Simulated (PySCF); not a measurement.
**Static response to an electric field**

C₅H₇N₃Si.
Structure used (GFN2-xTB), in Å, numbered top down from 1:
```
atom  x, y, z in Å
C1     3.5489   -0.5532   -0.0376
C2     2.3708   -0.7632    0.0628
C3     0.9969   -1.0233    0.1817
N4     0.4581   -2.2050    0.2933
N5    -0.8700   -2.0411    0.3870
C6    -1.1305   -0.7699    0.3324
C7    -2.4786   -0.1671    0.4100
N8     0.0257   -0.0374    0.1974
Si9    0.2096    1.7014    0.0860
H10    4.5796   -0.3809   -0.1284
H11   -2.6974    0.3979   -0.4951
H12   -2.5434    0.5085    1.2622
H13   -3.2091   -0.9628    0.5241
H14   -0.2405    2.2413    1.3684
H15    1.6225    1.9368   -0.1708
H16   -0.6504    2.1270   -1.0173
```

Level: CAM-B3LYP/def2-SVPD (PySCF), static field, nuclei fixed, core orbitals frozen in the response. The polarisability tensor in these axes (au):

```
x   138.59   1.77  -5.60
y     1.77  98.80  -1.92
z    -5.60  -1.92  67.72
```

Task: Give the principal values, the mean and the anisotropy Δα = √{½[(α1 − α2)² + (α2 − α3)² + (α1 − α3)²]}.

Result: Principal values 67.18, 98.81 and 139.12 au; mean 101.70 au = 15.07 Å³ = 16.77 × 10⁻⁴⁰ C²·m²/J; Δα = 62.46 au (61 % of the mean).

Task: What is the dipole moment, and where does it point?

Result: (0.00, 5.74, -0.34) D, 5.75 D in size, pointing from the negative to the positive side. Measured along this direction, the outermost atoms are N4 at the negative end and H16 and H14 at the positive end.

Task: Molar refractivity from α?

Result: Lorentz–Lorenz: R = (4π/3)N_A α = 2.5225 cm³/(mol·Å³) × 15.07 Å³ = 38.0 cm³/mol, in the limit of long wavelengths.

Task: What are the principal values of the traceless quadrupole moment, Θ = ½Σq(3rr − r²1), about the centre of nuclear charge?

Result: -13.63, -1.43, 15.06 D·Å. The values depend on the origin, since the dipole doesn't vanish. The electronic extent ⟨r²⟩ about the same centre is 1370 bohr², a root-mean-square distance of 2.31 Å for the 72 electrons.

Task: In TDDFT the mean static polarisability is Σ f/ω² over all singlet excitations (ω in hartree). How much of it do the 8 lowest give? Their energies (eV) and oscillator strengths: 5.23, 0.0013; 5.50, 0.2906; 5.84, 0.0001; 6.08, 0.0001; 6.46, 0.0001; 6.50, 0.0109; 6.80, 0.0333; 7.04, 0.0246.

Result: They add up to 8.24 au, 8.1 % of the 101.70 au; the largest single term is 7.10 au, from the state at 5.50 eV. Terms in order: 0.03, 7.10, 0.00, 0.00, 0.00, 0.19, 0.53, 0.37 au. Higher excitations give the rest. The strengths listed sum to 0.361.

Geometry: GFN2-xTB; no solvent, vibrations or thermal averaging.

These values come from a run that also computed excited states. Rough CPU time on one thread of a shared machine: about 2.5 min.

Timing: the TDDFT CAM-B3LYP/def2-SVPD run behind this (16 atoms in its input) took 2.5 min of wall time on one thread (processor not recorded).
